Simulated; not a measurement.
Coupled-cluster diagnostics for Cu₂O₂⁺.

Geometry of the doublet (PBE-D4/def2-SVP):

```xyz
4

Cu   -1.597   -0.745   -0.226
Cu    1.597    0.745    0.225
O     0.180   -0.542    0.514
O    -0.180    0.542   -0.514
```

Correlated methods freeze 20 core orbitals. In CCSD on the charge 1 doublet the largest single amplitude is 0.31, so its Hartree–Fock determinant may place the open shell otherwise than the density functionals do. The structure holds 1 bond(s) between oxygen atoms. No other spin state of charge 1 was run. Another isomer (doublet) lies 0.40 eV lower at PBE-D4/def2-TZVP; other spin states weren't run for this one.

Estimate the CCSD(T) correlation energy, the shares of MP2 and (T), T1 and the reference's ⟨S²⟩ for: charge 1, doublet, own geometry in def2-TZVP; and the rough time on 4 threads of Intel Xeon Platinum 8488C on a shared host.


```json
{"state": "charge 1, doublet, own geometry", "basis": "def2-TZVP", "correlation (eV)": "-33.025", "MP2 share (%)": "101.3", "(T) share (%)": "3.9", "T1": "0.063", "⟨S²⟩ (pure)": "0.97 (0.75)", "wall time": "66 s", "remarks": "large T1 (0.063), spin-contaminated (⟨S²⟩ 0.97)"}
```
Customary marks for T1 are 0.02 (closed shells), 0.045 (open shells) and about 0.05 (3d metals). T1 exceeds 0.02 in 1 of 1 rows and 0.045 in 1; the higher it lies, the less the single-reference result can be trusted.
